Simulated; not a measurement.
Reactions of ClGeH₅O₂Si, SMILES `[OH][Ge]([OH])([SiH3])[Cl]`.

Gas-phase electronic energies from the program, PBE0-D4/def2-TZVP geometries. CCSD(T)/CBS is the MP2 limit (def2-TZVPP, def2-QZVPP) plus CCSD(T) − MP2 in def2-TZVPP, frozen cores. def2 core potentials past Kr. For Ge, In, Sn outer-core shells are correlated without core-valence functions, which leaves a few kJ/mol of doubt a bond. Scalar relativity is left out up to krypton. Each species was taken in one conformer, which may not be the lowest.

| reaction | HF/CBS(def2) (kcal/mol) |
| --- | --- |
| `[OH][Ge]([OH])([SiH3])[Cl]` + `N[SiH](N)N` → `N[SiH](N)N[SiH3]` + `[OH][GeH]([OH])[Cl]` | -12.2 |
| `[OH][Ge]([OH])([SiH3])[Cl]` + `CC(N)O` → `CC(O)N[SiH3]` + `[OH][GeH]([OH])[Cl]` | -9.8 |
| `[OH][Ge]([OH])([SiH3])[Cl]` + `[OH][In]([OH])[Cl]` → `[OH][In]([Cl])[O][SiH3]` + `[OH][GeH]([OH])[Cl]` | -26.4 |
| `[OH][Ge]([OH])([SiH3])[Cl]` + `N=[CH][SnH3]` → `[SiH3]/N=[CH]\[SnH3]` + `[OH][GeH]([OH])[Cl]` | -5.7 |
| `[OH][Ge]([OH])([SiH3])[Cl]` + `[SiH3][NH][AlH][Cl]` → `[SiH3][N]([SiH3])[AlH][Cl]` + `[OH][GeH]([OH])[Cl]` | -10.6 |

(1) Give the CCSD(T)/CBS values in the same order. (Best estimate.)

Largest T1 diagnostic: 0.016, for `[OH][In]([OH])[Cl]`.

## Answers

(1) The calculation gave: -8.2, -5.5, -18.8, -3.0, -8.4 kcal/mol.

Wall times of runs on species here: CCSD(T)/def2-TZVPP single point (12 runs), 2.6 s to 17 min each. They ran on 2 to 4 threads of various AMD EPYC and Arm Neoverse processors, plus one NVIDIA H100 GPU for 3 of the runs. Shared hosts and GPUs; development build.
